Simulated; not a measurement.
Problem. Isoelectronic series with 36 electrons, each ion in its NIST ground configuration. Method: Dirac Kohn-Sham, LDA (Slater exchange, Perdew-Wang correlation), spin-unpolarised, spherical densities, finite nucleus; Fermi nuclear charge, rms radius of each element as measured or else 0.836 A^(1/3) + 0.57 fm; computed with a radial shooting solver on a logarithmic mesh with Libxc functionals. Total energies (hartree) and mean radii <r> (bohr):

| ion | configuration | E (hartree) | 4p3/2 | 4p1/2 | 4s1/2 |
|---|---|---|---|---|---|
| U56+ | [Kr] | -25599.2060 | 0.3107 | 0.2856 | 0.2909 |
| Am59+ | [Kr] | -27666.3370 | 0.2974 | 0.2714 | 0.2769 |
| Cf62+ | [Kr] | -29848.8406 | 0.2852 | 0.2582 | 0.2638 |
| Rf68+ | [Kr] | -34587.8677 | 0.2633 | 0.2342 | 0.2400 |
| Bh71+ | [Kr] | -37164.9689 | 0.2534 | 0.2232 | 0.2291 |
| Ds74+ | [Kr] | -39894.6367 | 0.2442 | 0.2128 | 0.2188 |

Estimate the row of Md65+ ([Kr]).

Solution. E (hartree) -32152.8973; 4p3/2 0.2738; 4p1/2 0.2459; 4s1/2 0.2516.

Timing: 7 timed runs behind this needed 0.1 to 0.12 s of wall time each (median 0.11 s), on one thread (processor not recorded).
